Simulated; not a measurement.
Two members of one family (Si nanocrystals, cubic, H-capped), computed with an electronic-structure code in the gas phase. Binding counts from free atoms in the multiplicity of their measured ground term, without zero-point energy. The structures are stationary points that may keep the symmetry of their start.

First: Si31H36 (singlet, charge 0, PBE-D4/def2-SVP geometry).

```xyz
67

Si   -4.382   -1.768   -0.145
Si   -3.957    2.435   -0.730
Si   -1.603   -3.937   -1.421
Si    1.524   -2.518   -3.115
Si   -0.746    3.668   -2.300
Si    1.944    1.279   -3.517
Si   -1.219   -0.128   -1.824
Si   -1.824    0.400    1.880
Si    0.978   -2.014    0.669
Si    1.378    1.765    0.278
Si   -2.107   -3.391    2.407
Si   -1.439    4.219    1.396
Si    0.955    2.036    4.191
Si    4.146   -0.607   -1.026
Si    3.653   -0.173    2.730
Si   -2.747   -1.919   -1.835
Si   -2.305    1.900   -2.317
Si   -3.313   -1.423    1.925
Si   -2.951    2.410    1.400
Si    0.390   -0.492   -3.502
Si    0.008   -4.320   -3.095
Si   -0.555   -3.796    0.683
Si    2.581   -2.366   -1.019
Si    0.865    3.318   -3.977
Si    0.264    3.787   -0.173
Si    2.982    1.401   -1.407
Si   -0.163   -0.001    0.269
Si   -0.937    0.632    4.049
Si    2.172   -2.003    2.696
Si    2.446    1.818    2.376
Si    5.261   -0.486    1.041
H    -5.111   -3.089   -0.091
H    -5.397   -0.691   -0.424
H    -4.448    3.836   -1.002
H    -5.138    1.503   -0.805
H    -2.612   -5.064   -1.402
H     2.568   -2.717   -4.189
H    -1.491    4.959   -2.548
H     3.003    0.991   -4.558
H    -3.070   -4.549    2.522
H    -1.374   -3.257    3.718
H    -2.178    5.466    0.976
H    -0.868    4.456    2.771
H     0.500    3.466    4.323
H     1.713    1.681    5.449
H     5.130   -0.823   -2.155
H     4.327   -0.089    4.080
H    -3.401   -1.988   -3.196
H    -2.912    1.787   -3.698
H    -4.345   -1.183    3.003
H    -3.996    2.628    2.470
H    -0.323   -0.551   -4.835
H    -0.673   -4.441   -4.436
H     0.746   -5.608   -2.822
H     0.203   -5.076    0.954
H     3.285   -3.670   -0.710
H     0.195    3.269   -5.329
H     1.870    4.444   -3.984
H     1.277    4.908   -0.166
H     3.953    2.561   -1.392
H    -0.585   -0.729    4.593
H    -2.025    1.203    4.926
H     1.241   -1.963    3.881
H     2.956   -3.291    2.762
H     3.413    2.980    2.395
H     6.036   -1.756    1.296
H     6.232    0.670    1.035
```

```tsv
level	HOMO (eV)	LUMO (eV)	gap (eV)	binding per atom (eV)
PBE-D4/def2-SVP	-6.13	-2.35	3.78	3.40
PBE0-D4/def2-SVP	-7.08	-1.73	5.35	3.40
```

Second: Si32H36 (singlet, charge 0, PBE-D4/def2-SVP geometry).

Cartesian coordinates in Å:
```
Si -3.945 -0.432 -0.689
Si -2.559 -0.089 2.877
Si -1.618 -3.449 -1.303
Si -0.227 -3.111 2.260
Si -1.067 3.272 4.091
Si -2.475 2.909 0.503
Si -0.163 -0.100 -0.131
Si -0.056 2.917 -2.515
Si 1.301 3.237 1.051
Si -1.531 -0.425 -3.700
Si 2.250 -0.073 -3.126
Si 1.216 0.238 3.426
Si 3.581 -2.753 2.862
Si 3.608 0.246 0.439
Si 2.163 -3.103 -0.726
Si 3.753 3.287 -1.924
Si -4.234 1.909 -0.704
Si -2.719 2.259 2.756
Si -4.317 -0.970 1.579
Si -1.790 -4.247 0.911
Si -1.819 -1.104 -1.459
Si -0.446 -0.774 2.101
Si 0.506 -4.241 -1.957
Si 1.920 -3.753 1.528
Si -1.613 1.917 -3.975
Si 1.038 2.584 3.298
Si -0.361 2.236 -0.284
Si 1.955 -0.766 -0.897
Si 2.091 2.276 -3.248
Si 3.440 2.591 0.302
Si 0.601 -0.956 -4.560
Si 3.354 -0.418 2.685
H -5.007 -1.081 -1.546
H -2.707 -0.527 4.317
H -2.685 -4.093 -2.159
H -0.402 -3.512 3.707
H -1.242 2.856 5.532
H -1.188 4.776 4.006
H -2.566 4.415 0.404
H -0.177 4.423 -2.579
H 1.160 4.738 0.941
H -2.598 -1.073 -4.553
H 3.624 -0.506 -3.585
H 1.019 -0.207 4.858
H 3.413 -3.183 4.299
H 4.949 -3.179 2.386
H 4.964 -0.194 -0.068
H 3.538 -3.500 -1.214
H 3.642 4.791 -2.018
H 5.121 2.872 -2.410
H -5.523 2.204 0.029
H -4.348 2.473 -2.094
H -4.098 2.670 3.224
H -5.593 -0.278 1.998
H -4.491 -2.447 1.804
H -3.185 -4.138 1.463
H -1.406 -5.708 0.890
H 0.574 -5.703 -1.579
H 0.739 -4.130 -3.439
H 2.020 -5.260 1.604
H -2.996 2.478 -3.784
H -1.176 2.215 -5.390
H 2.146 3.204 4.121
H 2.245 2.691 -4.694
H 4.482 3.210 1.205
H 0.789 -2.433 -4.781
H 0.730 -0.261 -5.895
H 4.398 0.283 3.524
```

Task: What does the change do? Estimate second minus first.

Result: 
```
           level  Δ HOMO (eV)  Δ LUMO (eV)  Δ gap (eV)  Δ binding per atom (eV)
 PBE-D4/def2-SVP         0.01        -0.06       -0.06                     0.02
PBE0-D4/def2-SVP         0.01        -0.06       -0.07                     0.02
```

Cost: 13 timed runs behind this (inputs of 67 to 68 atoms) took 4.7 to 43 s of wall time each (median 14 s), on one NVIDIA H100 GPU, with 4 to 10 threads of AMD EPYC 7R13. Among them: PBE-D4/def2-SVP single point (5 runs), 4.7 to 17 s each; PBE-D4/def2-SVP relaxation (2 runs), 13 to 24 s each; PBE0-D4/def2-SVP single point (5 runs), 6 to 43 s each. Launch command of the longest: `dft run in.yaml --threads 4 --pin off --events-out ev --progress --plain --max-ram 46080MiB --backend cuda --devices 0, --max-vram 37GiB`. Each time covers all that its run computed. The hosts and some GPUs were shared with other jobs. The program was a development build.
